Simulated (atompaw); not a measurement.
Building the PAW (atompaw) potential for beryllium (PBE, non-relativistic).

Be (Z = 4), PAW, made with atompaw 4.2.0.5 (PBE, non-relativistic). Core [He], reference 2s2 2p0. Waves: 2s (bound); 2s channel at 0.15 Ry; 2p (bound, empty); 2p channel at 3.35 Ry. Local part: vpsmatchnc scheme with l = 2 at 0 Ry, radius 2.70 bohr. Core correction: smooth core density matched at 1.85 bohr. Augmentation charge: besselshape compensation charge, radius 2.65 bohr; PAW radius 3.00 bohr; waves and projectors: bloechl.

All-electron outer shells of the reference configuration (PBE, non-relativistic, ld1.x):

```json
{"shell": "2s", "level (eV)": "-5.61", "outermost node (bohr)": "0.59", "outermost maximum (bohr)": "2.04"}
{"shell": "2p", "level (eV)": "-2.02", "outermost node (bohr)": "–", "outermost maximum (bohr)": "2.28"}
```

Does the generator finish with these settings?

No. atompaw 4.2.0.5 stopped with "atompaw: terminating projector 1000": the iteration for the Blöchl projector did not settle.

Time and hardware: the atompaw run behind this lasted 0.14 s of wall time on one thread (processor not recorded).
